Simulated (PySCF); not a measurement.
BiBr2 (SMILES [Br][Bi][Br]), doublet, geometry from GFN2-xTB (such geometries of metal compounds can be far from the true shape) (the spin is typed, not shown lowest) (core potentials on Bi).

The PySCF input:
```python
from pyscf import gto, scf, dft

mol = gto.M(
    atom='''
Bi    0.687662    0.361527    0.230007
Br   -1.163655    1.022137   -1.511829
Br   -0.467088   -1.879472    0.966383
''',
    basis='def2-sv(p)',
    ecp={'Bi': 'def2-sv(p)'},
    charge=0,
    spin=1,
    verbose=4,
)

mf = dft.UKS(mol)
mf.xc = 'r2scan'
mf.kernel()
```

Question: What is the computed dipole moment (PySCF with R2SCAN/def2-SV(P))?

Answer: 3.72 D

Question: What is the nuclear repulsion energy at this geometry, with the core potential on Bi?

Answer: 491.5127 Eh

The dipole moment belongs to the state on which the SCF converged, which isn't shown to be the lowest. The nuclear repulsion depends only on the geometry and the nuclear charges (on Bi, less the core electrons that the potential replaces), not on the functional or the state.
